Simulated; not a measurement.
Input (PBE0/6-31G*):

Input:
```yaml
crystal:
  periodic: [false, false, false]
  atoms:
    - {symbol: C, position_ang: [0.32653358, 0.28800857, 1.49978023]}
    - {symbol: C, position_ang: [0.07660885, 1.47996420, 0.60660697]}
    - {symbol: N, position_ang: [-0.02856036, 0.98555657, -0.78533335]}
    - {symbol: C, position_ang: [-1.27069617, 0.21614313, -0.89585177]}
    - {symbol: C, position_ang: [-1.29340836, -0.87772188, 0.21601798]}
    - {symbol: N, position_ang: [0.02015087, -0.94646950, 0.87281679]}
    - {symbol: C, position_ang: [1.04916856, -1.18239844, -0.16428736]}
    - {symbol: C, position_ang: [1.09854952, 0.08714903, -1.07860875]}
    - {symbol: H, position_ang: [1.20660302, 0.26249369, 2.13525301]}
    - {symbol: H, position_ang: [-0.84468863, 2.02846223, 0.82982699]}
    - {symbol: H, position_ang: [0.90002961, 2.19683247, 0.67992111]}
    - {symbol: H, position_ang: [-2.11906588, 0.89591767, -0.79783925]}
    - {symbol: H, position_ang: [-1.31164107, -0.22614467, -1.89301649]}
    - {symbol: H, position_ang: [-2.03568536, -0.65277098, 0.98096843]}
    - {symbol: H, position_ang: [-1.52421506, -1.86202235, -0.19540449]}
    - {symbol: H, position_ang: [2.00990374, -1.35826415, 0.32173719]}
    - {symbol: H, position_ang: [0.78203166, -2.08369656, -0.72148494]}
    - {symbol: H, position_ang: [1.05145951, -0.18524448, -2.13453666]}
    - {symbol: H, position_ang: [2.02359928, 0.64396023, -0.91975293]}
basis:
  gaussian:
    orbitals: 6-31G*
hamiltonian:
  xc: {name: PBE0}
magnetization: {spin_polarized: true, initial_magnetization: 1}
```

Output:

```
Functional definition: PBE0
integrals: 0.15 GiB planned
1502 factors; integrals over basis functions are off by at most 7.5e-4 eV
0.25 GiB of the device are held for the grids
0.69 GiB of device memory are held for the factors and their scratch space
mean field: 0.49 GiB planned
mean field evaluation 1: about -9361.2621 eV, gradient 3.6e1 eV
mean field evaluation 2: about -9359.7941 eV, gradient 4.1e1 eV
mean field evaluation 4: about -9367.3483 eV, gradient 1.8e0 eV
mean field evaluation 8: about -9367.9406 eV, gradient 1.7e-1 eV
mean field evaluation 16: about -9367.9410 eV, gradient 7.9e-4 eV
mean field -9367.94097570 eV, -344.2654810385 hartree, gradient 1.7e-5 eV, S^2 0.754217; 0 other end points of the search recorded, 0 dependent functions left out
reference -9367.94099421 eV, -344.2654817188 hartree; 31, 30 occupied and 111, 112 virtual orbitals, 1502 factors
Total energy: -9367.94099421 eV, -344.2654817188 hartree
```
